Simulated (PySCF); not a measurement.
# Electronic absorption of ZrCpI3

Species: ZrCpI3, C5H5I3Zr (singlet state).
Bonds: Zr1–C2, Zr1–C3, Zr1–C4, Zr1–C5, Zr1–C6, Zr1–I12, Zr1–I13, Zr1–I14, C2–C3, C2–C6, C3–C4, C4–C5, C5–C6. Hydrogens: H7 on C2; H8 on C3; H9 on C4; H10 on C5; H11 on C6.

Method: PySCF, TDDFT B3LYP/def2-SVPD, vertical, gas phase, core orbitals frozen in the response, def2 core potentials past Kr. Geometry: PBE0-D3(BJ)/def2-SVP; no solvent, vibrations or thermal averaging. Spin–orbit coupling is left out.

Q: What does the calculation give for the low-lying excited states?

A: 

```csv
state,λ (nm),E (eV),f,"main configurations (H = HOMO, L = LUMO)"
S1,374.0,3.31,0.0001,"H→L/L+1 (61%), H-1→L/L+1 (38%)"
S2,367.9,3.37,0.0037,"H→L/L+1 (≥76%), H-1→L/L+1 (≥9%)"
S3,366.8,3.38,0.0032,"H-1→L/L+1 (≥47%), H→L/L+1 (≥43%)"
S4,364.3,3.40,0.0031,H-1→L/L+1 (≥90%)
S5,346.6,3.58,0.011,"H-2→L/L+1 (≥64%), H→L+2 (28%)"
S6,346.0,3.58,0.014,"H-2→L/L+1 (≥66%), H-1→L+2 (25%)"
S7,328.1,3.78,0.0001,H-2→L+2 (98%)
S8,319.3,3.88,0.065,"H→L+2 (62%), H-2→L/L+1 (≥17%)"
S9,318.0,3.90,0.064,"H-1→L+2 (65%), H-2→L/L+1 (≥15%)"
```

Triplets (Tamm–Dancoff): T1 3.17 eV, H→L/L+1 (≥82%), H-1→L/L+1 (≥8%); T2 3.18 eV, H-1→L/L+1 (≥47%), H→L/L+1 (≥29%); T3 3.19 eV, H-1→L/L+1 (≥44%), H-2→L/L+1 (≥24%), H→L/L+1 (≥15%); T4 3.26 eV, H-1→L/L+1 (≥54%), H→L/L+1 (≥42%).

The lowest singlet lies at 3.31 eV (374 nm, ultraviolet) and is dark (f under 0.0005); its leading configuration is HOMO→LUMO/LUMO+1 (61%). The largest oscillator strength of a single state is 0.065. S2/S3 and S5/S6 lie within about 0.01 eV of each other in each set. For S1 the Löwdin share of zirconium is at most 6% in HOMO and 58% in LUMO+1 (ligand-to-metal charge transfer by this measure). Orbital energies (eV): HOMO-3 -7.90, HOMO-2 -7.10, HOMO-1 -7.04, HOMO -7.02, LUMO -2.75, LUMO+1 -2.75, LUMO+2 -2.37. The listed states span 0.58 eV, and the widest gap between neighbours is 0.20 eV (S6 to S7). No computed singlet lies in the visible range (380 to 750 nm); the lowest, at 374 nm, stands 0.05 eV above its violet end (3.26 eV); a Tamm–Dancoff triplet lies at 391 nm, without intensity as long as spin–orbit coupling is left out. All these states lie below the vertical ionisation energy of 8.66 eV (ΔSCF). Orbitals of the list HOMO-3 to LUMO+2 that lie within 0.01 eV of each other are written together with a slash and their weights summed (≥ marks a lower bound); for degenerate orbitals outside that list single weights are arbitrary. Only the lowest 10 singlets were computed, as vertical energies without vibronic structure. The highest level found (4.17 eV, f 0.0040 so far) is left out, since the window may have cut off a degenerate partner.

The TDDFT B3LYP/def2-SVPD run behind this (14 atoms in its input) took 35 min (wall time) on one thread of Intel Xeon at 2.5 GHz, with a peak memory of 1.6 GiB. The host was shared, so the time is rough.
